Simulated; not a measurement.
Reaction (hydrogenolysis of the Al–F bond): `[F][Al]1[CH2][SiH2]1` + H₂ → `[CH2]1[AlH][SiH2]1` + H–F

Isolated molecules relaxed with PBE0-D4/def2-TZVP; ΔE leaves out vibrations. CCSD(T)/CBS is the MP2 limit (def2-TZVPP, def2-QZVPP) plus CCSD(T) − MP2 in def2-TZVPP, frozen cores. This one scheme is used for every species. Functionals use def2-TZVPP. B3LYP here is the variant with VWN-RPA as its local correlation; programs differ in this. HSE06 is defined as in plane-wave codes.

(1) Is it downhill or uphill in electronic energy at CCSD(T)/CBS, and by how much? (An estimate is asked.)

(2) What do these levels give: B3LYP-D4, HSE06-D4, PBE-QIDH, revPBE, r2SCAN, r2SCANh, r2SCAN0, BHLYP, RPA@PBE/def2-TZVPP, MP2/def2-SVP, HF/def2-TZVPP, MP2/def2-TZVPP? (An estimate is asked.)

Largest T1 diagnostic among the species: 0.014.

Results:

(1) Computed: Uphill: ΔE = +157.8 kJ/mol.

(2) The program gave: B3LYP-D4 161.0, HSE06-D4 148.6, PBE-QIDH 153.4, revPBE 152.7, r2SCAN 164.2, r2SCANh 161.6, r2SCAN0 158.1, BHLYP 157.9, RPA@PBE/def2-TZVPP 154.5, MP2/def2-SVP 166.1, HF/def2-TZVPP 150.2, MP2/def2-TZVPP 163.7 kJ/mol.

In def2-TZVPP, CCSD(T) changes the Hartree–Fock value by +6.8 kJ/mol (the triples alone add +2.3 kJ/mol) and MP2 changes it by +13.5 kJ/mol. From BLYP to BHLYP (50 % exact exchange), in def2-TZVPP and without D4, ΔE moves by −6.8 kJ/mol.

Wall times of runs on species here (2 to 8 atoms): CCSD(T)/def2-QZVPP single point (2 runs), 0.15 to 0.75 s each; PBE0-D4/def2-TZVP vibrational analysis (4 runs), 0.15 to 74 s each. They ran on 2 threads of Arm Neoverse V1 or Intel Xeon 6975P-C (where recorded). Some hosts were shared, so the times are rough. The program was a development build.
